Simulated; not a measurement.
Species: neutral polonium. Configuration: [Hg] 6p3 6d1 (not the ground configuration). Method: scalar-relativistic Kohn-Sham, LDA (Slater exchange, Perdew-Wang correlation), spin-polarised, spherical densities, finite nucleus; open shells are filled with parallel spins first (spin-orbit coupling, left out, can overturn this in heavy ions); Fermi nuclear charge, rms radius 5.5628 fm; computed with a radial shooting solver on a logarithmic mesh with Libxc functionals.

Normalised radial functions P(r) = r R(r), r in bohr:

```
   r/bohr * 5d up (the largest magnitude, 1.04, reaches the edge; | marks zero)
 0.002908                             *
 0.003468                             *
 0.004135                             *
 0.004931                             *
  0.00588                             *
 0.007011                             *
 0.008361                             *
  0.00997                             *
  0.01189                             *
  0.01418                             *
   0.0169                             |*
  0.02016                             |*
  0.02404                             |*
  0.02866                             | *
  0.03418                             |  *
  0.04075                             |   *
   0.0486                             |    *
  0.05795                             |      *
   0.0691                             |       *
   0.0824                             |        *
  0.09825                             |         *
   0.1172                             |        *
   0.1397                             |     *
   0.1666                             | *
   0.1986                         *   |
   0.2369                    *        |
   0.2825                *            |
   0.3368               *             |
   0.4016                   *         |
   0.4789                           * |
   0.5711                             |       *
    0.681                             |                *
    0.812                             |                       *
   0.9683                             |                          *
    1.155                             |                         *
    1.377                             |                     *
    1.642                             |               *
    1.958                             |          *
    2.334                             |     *
    2.784                             |  *
    3.319                             |*
    3.958                             *
     4.72                             *
    5.628                             *
    6.711                             *
    8.003                             *
    9.543                             *
    11.38                             *
    13.57                             *
    16.18                             *
    19.29                             *
    23.01                             *
    27.43                             *
    32.71                             *
    39.01                             *
```

5d up: eigenvalue -37.447 eV, 2 radial nodes at r = 0.177, 0.500 bohr, <r> = 1.18 bohr, 90 % of the charge inside 1.76 bohr.

The calculation behind this took 0.29 s of wall time on one thread (processor not recorded).
